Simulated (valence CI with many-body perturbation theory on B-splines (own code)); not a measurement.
Results of a calculation; reference values are marked as such.
## A CI+MBPT run for Fm95+

Level of theory: relativistic CI+MBPT: three valence electrons over a frozen Dirac-Fock core [He], a basis of 6 s, 6 p, 5 d, 3 f, 1 g functions for each j, with the one-electron correlation potential Σ1 (screened to all orders), the two-electron term Σ2, the three-electron term Σ3, Breit, model QED; selected single and double excitations, second order for the rest, scaled by the run's own slope (own B-spline code, finite nucleus).

Command, and the settings that its task file holds:

```sh
python run_cv.py task.json out
```

```
atom Fm  Z=100  mass_number=257  rms_radius_fm=5.8852
core [He]
valence 2s2 2p1
avg = 1
basis = S
breit = 1
cap = 10000
capref = 1200
cscale = 1
de = 0.0
dress = 0
eps = 2e-08
extrap = 1
h = 0.27
hh = 1
l2 = 3
lcore = 2
maxit = 60
n2 = 5
natural = 1
nlev = 20
nno = [3, 3, 3, 2, 1]
nroot = 26
nsp = [3, 3, 2, 1, 0]
pt2 = 1
qed = 1
rpa = 1
s1 = 1
s2 = 1
s3 = 1
screen = 1
tol = 2e-05
whole = 1
```

It took 3.4 s on 1 thread of Intel(R) Xeon(R) 6975P-C (Granite Rapids), with other jobs on the host.

Log. The first blocks belong to the next ion, which gives the ionisation energy. Fields: 2J, parity (1 odd), roots, reference size, generating configurations, candidates as configurations/state functions, variational space P, stored matrix elements, Davidson steps; e2 is the range of second-order energies in hartree. The first line gives the box (bohr), its intervals, the orbitals and the steps of their self-consistent field. Window is the range of levels sought, series limit the energy at which the first omitted orbital would enter, core excitation an estimate of the first excitation out of the core, left out the lowest levels not solved, and shifts from estimates the range by which levels moved from their first estimate, all in cm⁻¹.

```
rmax 0.6 intervals 51 orbitals 36 references ['2s2 2p', '2s 2p2', '2p3'] scf 2 t 0.2
2J=0 par=0 roots 2 ref 15 generators 2 cand 92/92 P 107/107 nnz 0 it 0
   second order: generators 3 cand 0/0 e2 -0.00000 -0.00000
2J=0 par=1 roots 2 ref 11 generators 2 cand 73/73 P 84/84 nnz 0 it 0
   second order: generators 3 cand 0/0 e2 -0.00000 -0.00000
2J=2 par=1 roots 2 ref 28 generators 2 cand 188/188 P 215/215 nnz 0 it 0
2J=2 par=1 roots 2 ref 28 generators 2 cand 1/1 P 216/216 nnz 0 it 0
   second order: generators 2 cand 0/0 e2 -0.00000 -0.00000
reference levels 291, estimated 143, window 184558619 1/cm; series limit 270244742, core excitation 945061186
2J=1 par=1 roots 7 ref 32 generators 6 cand 87/112 P 1665/2443 nnz 0 it 4
2J=1 par=1 roots 7 ref 32 generators 7 cand 70/86 P 1681/2472 nnz 0 it 4
   second order: generators 11 cand 126/157 e2 -0.00000 -0.00000
2J=1 par=0 roots 8 ref 34 generators 7 cand 100/120 P 1702/2520 nnz 8.1e+05 it 3
2J=1 par=0 roots 8 ref 34 generators 8 cand 84/97 P 1718/2546 nnz 8.3e+05 it 3
   second order: generators 11 cand 68/71 e2 -0.00000 -0.00000
2J=3 par=1 roots 6 ref 47 generators 7 cand 446/829 P 1493/2968 nnz 1.2e+06 it 5
2J=3 par=1 roots 6 ref 47 generators 8 cand 395/820 P 1522/3028 nnz 1.2e+06 it 3
   second order: generators 11 cand 491/1044 e2 -0.00000 -0.00000
2J=3 par=0 roots 5 ref 45 generators 6 cand 564/1104 P 1456/2933 nnz 1.2e+06 it 4
2J=3 par=0 roots 5 ref 45 generators 6 cand 374/715 P 1482/2978 nnz 1.2e+06 it 3
   second order: generators 8 cand 348/670 e2 -0.00000 -0.00000
2J=5 par=0 roots 3 ref 39 generators 4 cand 530/1303 P 1390/3024 nnz 1.3e+06 it 4
2J=5 par=0 roots 3 ref 39 generators 4 cand 334/817 P 1424/3115 nnz 1.4e+06 it 3
   second order: generators 6 cand 300/726 e2 -0.00000 -0.00000
2J=5 par=1 roots 2 ref 36 generators 3 cand 516/1251 P 1344/2962 nnz 1.3e+06 it 4
2J=5 par=1 roots 2 ref 36 generators 3 cand 341/825 P 1370/3033 nnz 1.3e+06 it 3
   second order: generators 4 cand 315/754 e2 -0.00000 -0.00000
left out: unestimated 288390790, estimated 199557602, shifts from estimates -0 to 5
operators 0.1
```

The Davidson iterations converged. The settings are bad on purpose, so the numbers may not be properties of the ion.

No measured spectrum was set against this ion. As an estimate, large intervals hold to a few tenths of a per cent, small ones and those within an open d or f shell to about a per cent.

- Valence energy: -4393.34 hartree
- Ionisation energy: 39101 eV (NIST: 39100 ± 400 eV (theoretical))
- Reference configurations for the orbitals: 2s2 2p, 2s 2p2, 2p3
- Radial orbitals: 36
- Box radius: 0.608 bohr
- Largest variational space: 3115
- Lowest levels: (2s^2 2p1/2) J=1/2 0, (2s 2p1/2^2) J=1/2 471, (2s^2 2p3/2) J=3/2 6213, (2s 2p1/2 2p3/2) J=3/2 [a] 6543, (2s 2p1/2 2p3/2) J=5/2 6585, (2s 2p1/2 2p3/2) J=3/2 [b] 6707, (2s 2p1/2 2p3/2) J=1/2 6709, (2p1/2^2 2p3/2) J=3/2 7184, (2s 2p3/2^2) J=5/2 12778, (2s 2p3/2^2) J=1/2 12948, (2s 2p3/2^2) J=3/2 12949, (2p1/2 2p3/2^2) J=3/2 13315, (2p1/2 2p3/2^2) J=5/2 13332, (2p1/2 2p3/2^2) J=1/2 13428 eV

Levels are named by their leading jj configuration (3d3/2^4 stands for four electrons in 3d with j = 3/2), which in mixed levels can hold well under half, so a name can repeat and another be missing. Letters in brackets count levels of one name in rising energy.
